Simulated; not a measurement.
The mendelevium ion Md2+ inside a hard spherical wall (all orbitals vanish at R), configuration held at [Rn] 5f13 and not refilled when levels cross. Calculated with a radial shooting solver on a logarithmic mesh with Libxc functionals: scalar-relativistic Kohn-Sham, r2SCAN, spin-polarised, spherical densities, finite nucleus; open shells are filled with parallel spins first (spin-orbit coupling, left out, can overturn this in heavy ions); meta-GGA in the generalised Kohn-Sham scheme; Fermi nuclear charge, rms radius 5.89 fm (estimated from 0.836 A^(1/3) + 0.57 fm). Eigenvalues in eV for spin up, with the zero of energy where the potential of the charges vanishes at infinity; a dash marks a level that is unbound or too diffuse for the functional's potential to be trusted. A positive occupied level is held by the wall or, in an anion where self-interaction has pushed it up, behind a barrier. The pressure on the wall is -dE/dV.

| R (bohr) | E (hartree) | kinetic (hartree) | e(5d) | e(6s) | e(6p) | e(5f) | e(7s, empty) | e(6d, empty) | pressure (GPa) |
|---|---|---|---|---|---|---|---|---|---|
| free | -35612.0112 | 43759.025 | -159.58 | -78.318 | -41.163 | -20.686 | -15.004 | -12.439 | 0 |
| 20 | -35612.0112 | 43759.025 | -159.58 | -78.318 | -41.163 | -20.686 | -15.004 | -12.439 | < 0.0001 |
| 12 | -35612.0112 | 43759.025 | -159.58 | -78.318 | -41.163 | -20.686 | -15.004 | -12.439 | < 0.0001 |
| 7 | -35612.0111 | 43759.025 | -159.57 | -78.315 | -41.161 | -20.683 | -14.904 | -12.387 | 0.00433 |
| 6 | -35612.0108 | 43759.029 | -159.55 | -78.298 | -41.146 | -20.663 | -14.579 | -12.238 | 0.0569 |
| 3 | -35611.3892 | 43763.372 | -152.52 | -72.758 | -35.199 | -14.159 | 14.432 | 1.138 | 428 |
| 2 | -35601.9364 | 43810.316 | -116.15 | -39.201 | 9.220 | 21.581 | 151.90 | 69.385 | 17500 |

Cost: 7 timed runs behind this needed 0.26 to 0.32 s of wall time each (median 0.3 s), on one thread (processor not recorded).
